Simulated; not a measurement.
C6H13N2, charge -1, singlet, at a GFN2-xTB geometry (a state made from the parent by changing its charge) (a gas-phase anion, which may not be bound at this level). Base run: R2SCAN/STO-3G.

Input for the program:
Input:
```yaml
crystal:
  periodic: [false, false, false]
  atoms:
    - {symbol: C, position_ang: [2.74901732, 0.20059176, 0.47162256]}
    - {symbol: C, position_ang: [1.37774268, 0.30187835, -0.19698174]}
    - {symbol: N, position_ang: [1.43394256, 0.84588122, -1.38567019]}
    - {symbol: N, position_ang: [0.42742750, -0.18797426, 0.57377218]}
    - {symbol: C, position_ang: [-0.95517514, -0.23427438, 0.19940476]}
    - {symbol: C, position_ang: [-1.23936253, -1.11618671, -1.04288859]}
    - {symbol: C, position_ang: [-1.68995621, -0.88282262, 1.39404339]}
    - {symbol: C, position_ang: [-1.59192643, 1.16107376, -0.02318718]}
    - {symbol: H, position_ang: [3.24721346, 1.16939265, 0.45257520]}
    - {symbol: H, position_ang: [3.37421879, -0.51099719, -0.06899904]}
    - {symbol: H, position_ang: [2.62929872, -0.13432790, 1.49938523]}
    - {symbol: H, position_ang: [0.51490875, 0.90487194, -1.83189238]}
    - {symbol: H, position_ang: [-0.74286950, -0.70879924, -1.91961954]}
    - {symbol: H, position_ang: [-0.84751480, -2.11733855, -0.87003258]}
    - {symbol: H, position_ang: [-2.31175744, -1.18233958, -1.24188820]}
    - {symbol: H, position_ang: [-1.52967732, -0.28320210, 2.28691874]}
    - {symbol: H, position_ang: [-2.76178115, -0.96483134, 1.20403838]}
    - {symbol: H, position_ang: [-1.28175581, -1.87421361, 1.57561228]}
    - {symbol: H, position_ang: [-1.11246292, 1.66920956, -0.85564952]}
    - {symbol: H, position_ang: [-2.66195125, 1.07727425, -0.22825414]}
    - {symbol: H, position_ang: [-1.44749812, 1.76839117, 0.86901238]}
basis:
  gaussian:
    orbitals: STO-3G
hamiltonian:
  xc: r2scan
total_charge: -1
```

Each row names what was changed in the base input (with any setting that the change needs).

```tsv
change	E (Eh)
base	-341.37357
functional = pbe	(withheld)
functional = cam_b3lyp	(withheld)
functional = B97M-V	(withheld)
functional = wB97X	-341.50640
functional = B2PLYP	-340.91892
functional = b3lyp5	(withheld)
functional = SVWN5	-338.39963
functional = hf	-339.29390
functional = lc_wpbe	-341.34577
functional = PBE0-DH	-341.06025
functional = blyp; dispersion = d4	-341.34166
functional = pbe; dispersion = d3bj	-341.10114
```

Q: Some entries are withheld; supply them.

A: 
- functional = pbe, E (Eh): -341.08141
- functional = cam_b3lyp, E (Eh): -341.31627
- functional = B97M-V, E (Eh): -341.59456
- functional = b3lyp5, E (Eh): -341.29519

Absolute energies of different levels of theory aren't comparable as measures of quality.

A gas-phase anion may not be bound at this level; its values then depend on the basis.
